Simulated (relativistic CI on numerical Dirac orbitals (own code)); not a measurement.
**At66+: q coefficients and field-shift factors**

Method of calculation: Dirac-Coulomb-Breit CI, separate exchange-only KLI orbitals for each configuration, derivatives by finite differences, unscaled Slater integrals, QED left out (own radial code, finite nucleus).

CI space (outside the closed core [Ne]): 3s2 3p6 3d, 3s2 3p5 3d2, 3s 3p6 3d2, 3s2 3p6 4s, 3s2 3p6 4p, 3p6 3d3, 3p5 3d4. Double excitations out of closed p, d and f shells are left out; levels of such configurations are missing from the list, as are those of other unlisted configurations, and high levels can miss mixing partners.

With x = (α/α₀)² − 1 an excitation energy changes as ω = ω₀ + qx; K = 2q/ω₀ is the relative enhancement. Terms are leading LS components, so labels can repeat. The field-shift factor is F = δν/δ⟨r²⟩ for the transition from the lowest level.

Lowest level 3s2 3p6 3d 2D_3/2.

```tsv
Level	ω₀ (cm⁻¹)	q (cm⁻¹)	F (GHz/fm²)
3s2 3p6 3d 2D_5/2	1189267	1.22e+06	55.3
3s2 3p5 3d2 4D°_3/2	2464449	205400	54.8
3s2 3p5 3d2 4D°_1/2	2498155	238000	56.1
3s2 3p5 3d2 4F°_5/2	2533392	205800	55.5
3s2 3p5 3d2 2G°_7/2	2550126	188000	54.9
3s2 3p5 3d2 2P°_3/2	2786688	233900	57.6
3s2 3p5 3d2 4D°_5/2	3593450	1.415e+06	109
3s2 3p5 3d2 4G°_9/2	3631999	1.398e+06	110
3s2 3p5 3d2 4F°_7/2	3668236	1.414e+06	111
3s2 3p5 3d2 4D°_3/2	3709753	1.427e+06	110
3s2 3p5 3d2 4P°_5/2	3725894	1.417e+06	111
3s2 3p5 3d2 2H°_11/2	3737104	1.39e+06	111
3s2 3p5 3d2 2G°_7/2	3753018	1.405e+06	111
3s2 3p5 3d2 2S°_1/2	3821997	1.423e+06	110
3s2 3p5 3d2 2F°_7/2	3862752	1.417e+06	112
3s2 3p5 3d2 4D°_5/2	3880396	1.421e+06	113
3s2 3p5 3d2 2G°_9/2	3909647	1.409e+06	112
3s2 3p5 3d2 4S°_3/2	3916763	1.434e+06	113
3s2 3p5 3d2 2D°_3/2	4097422	1.458e+06	97
3s2 3p5 3d2 2F°_5/2	4162981	1.426e+06	111
3s2 3p5 3d2 2P°_1/2	4220470	1.424e+06	105
3s2 3p5 3d2 4G°_11/2	4816275	2.6e+06	165
3s2 3p5 3d2 2D°_5/2	4897477	2.624e+06	166
```

At this charge energies of transitions that change n are usually good to better than 1 %, and those within a shell (Δn = 0) to a few per cent.

**Question.** Which transition from the lowest level has the largest |K|?

**Answer.** 3s2 3p6 3d 2D_5/2 at 1189267 cm⁻¹, K = 2.05.
